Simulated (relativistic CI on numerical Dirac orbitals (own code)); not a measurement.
## Line list: Electric-dipole lines, Rn¹²⁺

Computed by Dirac-Coulomb-Breit CI, KLI orbitals optimised for each configuration, model QED, unscaled Slater integrals (own radial code, finite nucleus).

Configurations in the expansion (outside the closed core [Kr] 4d10 4f14): 5s²5p⁶5d⁶, 5s²5p⁶5d⁵5f, 5s²5p⁶5d⁵6s, 5s²5p⁵5d⁷, 5s²5p⁶5d⁵6p, 5s²5p⁶5d⁴6s², 5s²5p⁴5d⁸, 5s²5p⁶5d⁵5g, 5s5p⁶5d⁷, 5s²5p⁶5d⁴6s6p, 5s²5p⁶5d⁵6d, 5s²5p⁶5d⁵7s, 5s²5p⁶5d⁵7p, 5p⁶5d⁸, 5s5p⁵5d⁸, 5s5p⁶5d⁵6s². Levels of other configurations are missing.

| λ vac (Å) | Lower | Upper | A (s⁻¹) | gf | Branching (%) |
| --- | --- | --- | --- | --- | --- |
| 143.30 | 5s²5p⁶5d⁶ ⁵D4 [1] | 5s²5p⁶5d⁵6p ⁷P°4 [193] | 1.25e+10 | 3.47e-01 | 40.5 |
| 148.22 | 5s²5p⁶5d⁶ ⁵D4 [1] | 5s²5p⁶5d⁵6p ⁵P°3 [153] | 4.84e+10 | 1.12e+00 | 66.2 |
| 148.82 | 5s²5p⁶5d⁶ ⁵D4 [1] | 5s²5p⁶5d⁵6p ³D°3 [150] | 4.31e+10 | 1.00e+00 | 71.9 |
| 149.92 | 5s²5p⁶5d⁶ ⁵D3 [4] | 5s²5p⁶5d⁵6p ³F°3 [191] | 2.51e+10 | 5.92e-01 | 46.5 |
| 150.19 | 5s²5p⁶5d⁶ ⁵D4 [1] | 5s²5p⁶5d⁵6p ⁷P°4 [141] | 1.26e+10 | 3.83e-01 | 40.7 |
| 150.81 | 5s²5p⁶5d⁶ ³P2 [2] | 5s²5p⁶5d⁵6p ⁵P°2 [152] | 5.27e+10 | 8.98e-01 | 68.2 |
| 153.23 | 5s²5p⁶5d⁶ ⁵D4 [1] | 5s²5p⁶5d⁵6p ³G°4 [130] | 9.86e+09 | 3.12e-01 | 63.9 |
| 154.23 | 5s²5p⁶5d⁶ ⁵D3 [4] | 5s²5p⁶5d⁵6p ³F°4 [159] | 1.88e+10 | 6.04e-01 | 41.6 |
| 154.60 | 5s²5p⁶5d⁶ ³P2 [2] | 5s²5p⁶5d⁵6p ³D°3 [133] | 1.84e+10 | 4.62e-01 | 68.0 |
| 154.81 | 5s²5p⁶5d⁶ ³P2 [2] | 5s²5p⁶5d⁵5f ⁷F°3 [132] | 1.19e+10 | 2.99e-01 | 66.8 |
| 155.53 | 5s²5p⁶5d⁶ ⁵D4 [1] | 5s²5p⁶5d⁵6p ³G°5 [122] | 2.48e+10 | 9.90e-01 | 80.3 |
| 155.61 | 5s²5p⁶5d⁶ ⁵D4 [1] | 5s²5p⁶5d⁵6p ³F°4 [121] | 2.73e+10 | 8.92e-01 | 73.5 |
| 155.91 | 5s²5p⁶5d⁶ ⁵D4 [6] | 5s²5p⁶5d⁵6p ³G°5 [163] | 1.04e+10 | 4.18e-01 | 28.1 |
| 157.21 | 5s²5p⁶5d⁶ ⁵D4 [1] | 5s²5p⁶5d⁵6p ³H°5 [113] | 1.22e+10 | 4.99e-01 | 69.0 |
| 157.76 | 5s²5p⁶5d⁶ ³P2 [2] | 5s²5p⁶5d⁵6p ³F°2 [123] | 2.08e+10 | 3.88e-01 | 68.8 |
| 157.81 | 5s²5p⁶5d⁶ ³G5 [7] | 5s²5p⁶5d⁵6p ³H°6 [169] | 1.99e+10 | 9.65e-01 | 35.6 |
| 158.21 | 5s²5p⁶5d⁶ ⁵D4 [1] | 5s²5p⁶5d⁵6p ³F°3 [110] | 1.22e+10 | 3.21e-01 | 54.1 |
| 158.22 | 5s²5p⁶5d⁶ ³H6 [8] | 5s²5p⁶5d⁵6p ³H°6 [169] | 3.06e+10 | 1.49e+00 | 54.7 |
| 158.37 | 5s²5p⁶5d⁶ ⁵D4 [6] | 5s²5p⁶5d⁵6p ³H°5 [146] | 1.49e+10 | 6.16e-01 | 65.0 |
| 159.19 | 5s²5p⁶5d⁶ ³H6 [8] | 5s²5p⁶5d⁵6p ³K°7 [164] | 8.41e+09 | 4.79e-01 | 61.9 |
| 159.32 | 5s²5p⁶5d⁶ ³H6 [8] | 5s²5p⁶5d⁵6p ³G°5 [163] | 1.55e+10 | 6.48e-01 | 41.7 |
| 159.36 | 5s²5p⁶5d⁶ ³G5 [7] | 5s²5p⁶5d⁵6p ³F°4 [159] | 1.26e+10 | 4.30e-01 | 27.8 |
| 418.69 | 5s²5p⁶5d⁵6s ⁷S3 [35] | 5s²5p⁶5d⁵6p ⁷P°4 [141] | 1.66e+10 | 3.93e+00 | 53.6 |
| 422.66 | 5s²5p⁶5d⁵6s ⁷S3 [37] | 5s²5p⁶5d⁵6p ⁷P°4 [193] | 1.20e+10 | 2.89e+00 | 38.8 |
| 440.96 | 5s²5p⁶5d⁵6s ⁵S2 [36] | 5s²5p⁶5d⁵6p ⁵P°2 [152] | 1.10e+10 | 1.61e+00 | 14.3 |
| 639.21 | 5s²5p⁶5d⁵6s ³I7 [63] | 5s²5p⁶5d⁵6p ³H°6 [169] | 3.59e+09 | 2.86e+00 | 6.4 |
| 642.46 | 5s²5p⁶5d⁵6s ⁷S3 [35] | 5s²5p⁶5d⁵6p ⁷P°2 [92] | 4.24e+09 | 1.31e+00 | 69.3 |
| 651.27 | 5s²5p⁶5d⁵6s ⁵G6 [41] | 5s²5p⁶5d⁵6p ³H°6 [114] | 2.18e+09 | 1.80e+00 | 41.9 |
| 651.45 | 5s²5p⁶5d⁵6s ⁵G6 [41] | 5s²5p⁶5d⁵6p ³H°5 [113] | 2.48e+09 | 1.74e+00 | 14.0 |
| 688.49 | 5s²5p⁶5d⁵6s ¹I6 [68] | 5s²5p⁶5d⁵6p ³K°7 [164] | 2.48e+09 | 2.64e+00 | 18.3 |

Terms are leading LS components. Brackets give the number of a level in order of energy, since labels repeat. The list gives strong lines, with weight on those to low levels, without lines whose two gauges differ by over a factor of 2.5, among the lowest 200 of 2650 levels, so that lines to higher ones, which can be the strongest, are missing. Levels whose partners in the same complex of configurations lie outside the list can be far off, and so can their lines. Rates are taken at the computed energies, electric ones in the length gauge.

At this charge energies of transitions that change n are usually good to better than 1 %, and those within a shell (Δn = 0) to a few per cent. Terms inside the open d or f shell come out 10 to 20 % too wide with unscaled integrals. Levels and lines within the n = 5 or 6 shells can be off by up to 10 % or somewhat more, and those that change n by about 2 %, since core polarisation is missing.

LS names give the leading component of a level, which can be under half, so a name can repeat, a term be missing and a line seem to break the LS rules.

The calculation behind this took 1.7 s on one thread (processor not recorded).
